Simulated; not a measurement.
Species: the nobelium ion No98+. Configuration: [He] 2s2.

Calculated with a radial shooting solver on a logarithmic mesh with Libxc functionals: scalar-relativistic Kohn-Sham, r2SCAN, spin-polarised, spherical densities, finite nucleus; meta-GGA in the generalised Kohn-Sham scheme; Fermi nuclear charge, rms radius 5.9 fm (estimated from 0.836 A^(1/3) + 0.57 fm).

Energy parts (eV):
total: -421149.07
kinetic: 609908.34
electron-nucleus: -1036657.82
Hartree: 8628.53
exchange-correlation: -3028.13

Orbitals (lengths in bohr, moments of r in powers of bohr):
orbital  occ.  eigenvalue (eV)       <r^4>      <r^2>  <1/r>
1s          2        -164743.3   1.085e-07  0.0001912  150.2
2s          2        -42046.42  0.00001237   0.002659  36.69

The highest occupied level is 2s at -42046 eV. The density falls to 0.001 e/bohr^3 at r = 0.20 bohr. For comparison, the ionisation energy in NIST's Atomic Spectra Database is 42100 eV (theoretical). In exact Kohn-Sham theory the highest level is minus the ionisation energy, but local and semilocal functionals leave it too shallow, through self-interaction and a potential that decays too fast; potentials with the right tail come closer. Summed over all electrons, <r^2> = 0.005701 bohr^2, which gives a Langevin (diamagnetic) susceptibility term of -0.00452 x 10^-6 cm^3/mol. The electron density at the nucleus is 1.584e+07 e/bohr^3 (large components only).

Beside tabulated values, note that scalar-relativistic runs lack spin-orbit coupling.

The calculation behind this took 0.05 s of wall time on one thread (processor not recorded).
